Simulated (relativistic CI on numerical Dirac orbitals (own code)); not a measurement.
## At LXXXIV: what numerical and physical settings do to a radial Dirac CI calculation

Reference input:

```
atom At  Z=85  charge=83  electrons=2
nucleus A=210  rms_radius_fm=5.5391
hamiltonian dirac-coulomb  breit=on  qed=on  c_scale=1
orbitals kli  potential=per-configuration
slater_scale 1
correlation none
mixing on
grid step=0.0125 r_max=2
scf mixing=0.4 start=green max_iterations=150 tolerance=2e-08 node_fill=0.05
configurations
  1s2
  1s 2s
  1s 2p
end
```

Computed lowest total energy -8004.45564 Ha, first excitation 646602129.7 cm⁻¹, 20 SCF steps. Runs with settings changed; * marks those that are bad on purpose (the QED terms keep the true α when c is scaled):

```tsv
Changed	Outcome	Lowest level	ΔE (Ha)	First excitation (cm⁻¹)	SCF steps	Message
QED terms off	converged	1s2 1S_0	-14.6	647894879.0	20	
SCF mixing 0.05, SCF tolerance 1e-10, speed of light × 2	converged	1s2 1S_0	663	598665458.1	25	
node fill of the KLI weights 0	converged	1s2 1S_0	7.89e-09	646602149.0	20	
nuclear radius 6.093 fm	converged	1s2 1S_0	1.03	646510306.3	20	
grid step 0.002 *	refused				0	the grid has 7255 points, outside 40 to 4096
Slater scale -1 *	converged	1s2 1S_0	-6.4e-05	646419126.6	20
```
